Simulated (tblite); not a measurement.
C₄H₉F₂NSi.
Cartesian coordinates in Å at the GFN2-xTB level; atoms count from 1:
```xyz
17
C4H9F2NSi angstrom
C      2.8152   -0.7917   -0.2095
C      1.5443   -1.1266   -0.3712
Si     0.1069   -0.2922    0.5041
N     -1.2839   -0.6414   -0.4391
C     -2.5960   -0.0569   -0.2440
C      0.3194    1.6351    0.3920
F      1.5011    2.0267    0.9500
F     -0.6490    2.2880    1.1030
H      3.1102    0.0190    0.4352
H      3.6175   -1.3046   -0.7179
H      1.3125   -1.9536   -1.0314
H      0.0689   -0.5771    1.9481
H     -1.3575   -1.5760   -0.8142
H     -3.1967   -0.6219    0.4745
H     -2.4864    0.9571    0.1286
H     -3.1300   -0.0260   -1.1952
H      0.2967    2.0540   -0.6241
```

Computed with GFN2-xTB (tblite): harmonic, unscaled wavenumbers at the GFN2-xTB geometry, gas phase. Errors from tens to a few hundred cm⁻¹ against measured bands are possible. Modes of hydrogen on silicon can be 10 to 20 % off. One conformer, not necessarily the lowest.

Harmonic wavenumbers (cm⁻¹): 29.1, 42.5, 91.7, 103.6, 126.3, 146.5, 197.1, 226.0, 295.5, 306.5, 355.0, 471.9, 499.7, 523.3, 629.8, 645.0, 703.5, 753.4, 823.2, 926.8, 987.1, 1016.2, 1027.2, 1068.9, 1076.9, 1107.7, 1158.2, 1238.3, 1275.2, 1279.9, 1361.4, 1421.8, 1425.1, 1486.5, 1498.5, 1669.2, 2185.5, 2888.8, 2938.1, 2983.8, 3029.8, 3061.8, 3079.1, 3120.1, 3433.6.

A = 1809, B = 1452, C = 852.4 MHz; mass 137.047 u (most abundant isotopes); point group C1, symmetry number 1.

Q: What is the zero-point energy?

A: Half the sum of the wavenumbers: 27358 cm⁻¹ = 78.22 kcal/mol.

Q: What is S at 400 K and 1 bar for an ideal gas of classical rigid rotors and harmonic oscillators?

A: Translation 42.14, rotation 30.23, vibration 46.66: S = 119.0 cal/(mol K).

Q: And Cp and H(400 K) − H(0)?

A: Cp = 48.02 cal/(mol K), of which vibrations give 40.08 (their classical limit is 45 R = 89.4); H(400 K) − H(0) = 12.11 kcal/mol without the zero-point energy, 8.93 from vibrations.

Q: How do the functions run with temperature in this model?

A: 
```json
{"T (K)": "100", "S (cal/(mol K))": "74.1", "Cp (cal/(mol K))": "21.7", "H − H(0) (kcal/mol)": "1.50", "G − H(0) (kcal/mol)": "-5.91", "ln q(vib)": "2.86"}
{"T (K)": "200", "S (cal/(mol K))": "92.1", "Cp (cal/(mol K))": "31.1", "H − H(0) (kcal/mol)": "4.16", "G − H(0) (kcal/mol)": "-14.27", "ln q(vib)": "6.26"}
{"T (K)": "300", "S (cal/(mol K))": "106.4", "Cp (cal/(mol K))": "39.9", "H − H(0) (kcal/mol)": "7.71", "G − H(0) (kcal/mol)": "-24.22", "ln q(vib)": "9.35"}
{"T (K)": "500", "S (cal/(mol K))": "130.5", "Cp (cal/(mol K))": "54.9", "H − H(0) (kcal/mol)": "17.27", "G − H(0) (kcal/mol)": "-47.99", "ln q(vib)": "14.98"}
{"T (K)": "800", "S (cal/(mol K))": "159.7", "Cp (cal/(mol K))": "69.1", "H − H(0) (kcal/mol)": "36.07", "G − H(0) (kcal/mol)": "-91.69", "ln q(vib)": "22.49"}
{"T (K)": "1000", "S (cal/(mol K))": "175.8", "Cp (cal/(mol K))": "75.3", "H − H(0) (kcal/mol)": "50.55", "G − H(0) (kcal/mol)": "-125.28", "ln q(vib)": "26.96"}
```

q(vib) and H(0) count from the zero-point level.

Q: Which modes carry the vibrational entropy at 400 K?

A: 29.1 cm⁻¹: 6.47; 42.5 cm⁻¹: 5.72; 91.7 cm⁻¹: 4.20; 103.6 cm⁻¹: 3.96; 126.3 cm⁻¹: 3.57; 146.5 cm⁻¹: 3.28 cal/(mol K); the other 39 give 19.45 together.

Hindered rotation and anharmonicity are outside this model. Other conformers, if any are populated, would add a mixing term that is left out. The structure is chiral; the term R ln 2 for an equal mix with its mirror image is left out.

Time: 2.8 s wall, 2.1 s CPU. Hardware: one thread of an Intel Xeon at 2.50 GHz (shared host). This covers the Hessian and the dipole derivatives.
